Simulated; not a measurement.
Values are calculated unless marked as measured or tabulated.
Species: Db2+. Configuration: [Rn] 5f14 6d2 7s1.

Code: a radial shooting solver on a logarithmic mesh with Libxc functionals. Model: scalar-relativistic Kohn-Sham, PBE, spin-polarised, spherical densities, finite nucleus; open shells are filled with parallel spins first (spin-orbit coupling, left out, can overturn this in heavy ions); Fermi nuclear charge, rms radius 5.96 fm (estimated from 0.836 A^(1/3) + 0.57 fm).

Energy parts (hartree):
| part | energy |
|---|---|
| total | -39447.4126 |
| kinetic | 49649.1940 |
| electron-nucleus | -102778.3046 |
| Hartree | 14284.5613 |
| exchange-correlation | -602.8632 |

Orbitals (lengths in bohr, moments of r in powers of bohr):
\begin{tabular}{lrrr}
orbital & occ. & eigenvalue (hartree) & <r^2> \\ \hline
1s up & 1 & -5940.388 & 0.0001756 \\
1s down & 1 & -5940.388 & 0.0001756 \\
2s up & 1 & -1172.917 & 0.002575 \\
2s down & 1 & -1172.915 & 0.002575 \\
2p up & 3 & -919.4812 & 0.002515 \\
2p down & 3 & -919.4796 & 0.002515 \\
3s up & 1 & -308.7639 & 0.01660 \\
3s down & 1 & -308.7635 & 0.01660 \\
3p up & 3 & -240.3969 & 0.01901 \\
3p down & 3 & -240.3964 & 0.01901 \\
3d up & 5 & -192.9694 & 0.01607 \\
3d down & 5 & -192.9684 & 0.01607 \\
4s up & 1 & -85.12657 & 0.07467 \\
4s down & 1 & -85.12515 & 0.07467 \\
4p up & 3 & -62.93077 & 0.09123 \\
4p down & 3 & -62.92939 & 0.09123 \\
4d up & 5 & -44.85344 & 0.09841 \\
4d down & 5 & -44.85180 & 0.09841 \\
4f up & 7 & -27.17672 & 0.09104 \\
4f down & 7 & -27.17524 & 0.09104 \\
5s up & 1 & -20.88249 & 0.2971 \\
5s down & 1 & -20.87936 & 0.2971 \\
5p up & 3 & -13.65431 & 0.3899 \\
5p down & 3 & -13.65167 & 0.3899 \\
5d up & 5 & -7.30468 & 0.5165 \\
5d down & 5 & -7.30183 & 0.5161 \\
6s up & 1 & -3.73018 & 1.379 \\
6s down & 1 & -3.71105 & 1.367 \\
6p up & 3 & -2.01076 & 2.232 \\
6p down & 3 & -1.96925 & 2.189 \\
5f up & 7 & -1.51040 & 0.9671 \\
5f down & 7 & -1.49970 & 0.9500 \\
7s up & 1 & -0.78935 & 8.329 \\
6d up & 2 & -0.71499 & 5.358 \\
7s down & 0 & -0.70901 & 8.355 \\
6d down & 0 & -0.64174 & 5.254 \\
\end{tabular}

The highest occupied level is 6d up at -19.456 eV. The spin density at the nucleus is 787.9 e/bohr^3 (1s 2.5, 2s -1.7, 3s 1.3, 4s 1.2, 5s 1.5, 6s -61.1, 7s 844.2).

Cost: the calculation behind this took 0.37 s (wall time) on one thread (processor not recorded).
